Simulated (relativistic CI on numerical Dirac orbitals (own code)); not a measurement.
## Slater and spin-orbit integrals, At⁶⁴⁺

These numbers are calculated, not measured: Dirac-Coulomb-Breit CI, separate exchange-only KLI orbitals for each configuration, QED by a radiative potential, unscaled Slater integrals (own radial code, finite nucleus).

Slater integrals F^k, G^k are unscaled and averaged over j, outside the closed core [Ne]; ζ comes from projecting the Hamiltonian with its Breit term on Σ l·s of the shell.

- 3s²3p⁶3d³: F^2(3d,3d) = 726060, F^4(3d,3d) = 469560, ζ(3d) = 461010 cm⁻¹; <r>(3d) = 0.1411, <r^2>(3d) = 0.02301 (bohr units).
- 3s²3p⁵3d⁴: ζ(3p) = 3.5435e+06, F^2(3d,3d) = 725280, F^4(3d,3d) = 469040, F^2(3p,3d) = 624790, G^1(3p,3d) = 657780, G^3(3p,3d) = 440780, ζ(3d) = 458070 cm⁻¹; <r>(3p) = 0.1571, <r^2>(3p) = 0.0287, <r>(3d) = 0.1412, <r^2>(3d) = 0.02306 (bohr units).
- 3s3p⁶3d⁴: F^2(3d,3d) = 725050, F^4(3d,3d) = 468880, G^2(3s,3d) = 518940, ζ(3d) = 459810 cm⁻¹; <r>(3s) = 0.1575, <r^2>(3s) = 0.02845, <r>(3d) = 0.1412, <r^2>(3d) = 0.02307 (bohr units).

Problem. Give the Racah parameters of the d shell in 3s²3p⁶3d³.

Solution. B = F²/49 − 5F⁴/441 = 9494 cm⁻¹ and C = 35F⁴/441 = 37267 cm⁻¹.

Averages of the first 10 configurations, taken without configuration mixing, which lowers the lowest level and can move excited configurations by several eV; other configurations of the list can lie among them:

| Configuration | Parity | States | Average energy above the lowest level (eV) |
| --- | --- | --- | --- |
| 3s²3p⁶3d³ | even | 120 | 262.6 |
| 3s²3p⁵3d⁴ | odd | 1260 | 929.6 |
| 3s3p⁶3d⁴ | even | 420 | 1652.2 |
| 3s²3p⁶3d²4s | even | 90 | 2997.8 |
| 3s²3p⁶3d²4p | odd | 270 | 3275.5 |
| 3s²3p⁶3d²4d | even | 450 | 3542.8 |
| 3s²3p⁵3d³4s | odd | 1440 | 3652.6 |
| 3s²3p⁶3d²4f | odd | 630 | 3716.3 |
| 3s²3p⁵3d³4p | even | 4320 | 3930.7 |
| 3s3p⁶3d³4s | even | 480 | 4378.9 |

The calculation behind this needed 1.8 s of wall time on one thread of Intel Xeon Platinum 8375C (Ice Lake). The host was shared, so the time is rough.
